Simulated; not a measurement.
The numbers below are computed, except where a source is named.
Species: Pb II. Configuration: [Hg] 6p0.5 7s0.5 (fractional occupations, a model configuration). Level of theory: scalar-relativistic Kohn-Sham, BLYP, spin-polarised, spherical densities, point nucleus; open shells are filled with parallel spins first (spin-orbit coupling, left out, can overturn this in heavy ions) (a radial shooting solver on a logarithmic mesh with Libxc functionals).

Unscreened Slater integrals over Kohn-Sham orbitals (cm^-1). They are taken over the spin-up orbitals. Empty in this configuration: 6d.

\begin{tabular}{lr}
integral & value \\ \hline
F0(7s,7s) & 34682 \\
F0(7s,6p) & 41852 \\
G1(7s,6p) & 5868.1 \\
F0(7s,6s) & 43443 \\
G0(7s,6s) & 2230.1 \\
F0(7s,5d) & 45469 \\
G2(7s,5d) & 2171.3 \\
F0(7s,6d) & 35105 \\
G2(7s,6d) & 17177 \\
F0(6p,6p) & 67026 \\
F2(6p,6p) & 36122 \\
F0(6p,6s) & 75211 \\
G1(6p,6s) & 45267 \\
F0(6p,5d) & 83217 \\
F2(6p,5d) & 25294 \\
G1(6p,5d) & 10232 \\
G3(6p,5d) & 8450.0 \\
F0(6p,6d) & 43561 \\
F2(6p,6d) & 17130 \\
G1(6p,6d) & 15720 \\
G3(6p,6d) & 9766.4 \\
F0(6s,6s) & 88768 \\
F0(6s,5d) & 105280 \\
G2(6s,5d) & 22666 \\
F0(6s,6d) & 45015 \\
G2(6s,6d) & 5305.8 \\
F0(5d,5d) & 152600 \\
F2(5d,5d) & 79376 \\
F4(5d,5d) & 52836 \\
F0(5d,6d) & 46441 \\
F2(5d,6d) & 6437.2 \\
F4(5d,6d) & 2322.6 \\
G0(5d,6d) & 1260.2 \\
G2(5d,6d) & 1514.5 \\
G4(5d,6d) & 1215.0 \\
F0(6d,6d) & 35763 \\
F2(6d,6d) & 19019 \\
F4(6d,6d) & 12547 \\
\end{tabular}

Derived for the open shells (J is the average intra-shell exchange parameter used in DFT+U). 6p: J = F2/5 = 7224 cm^-1.

The calculation behind this took 0.43 s on one thread (processor not recorded).
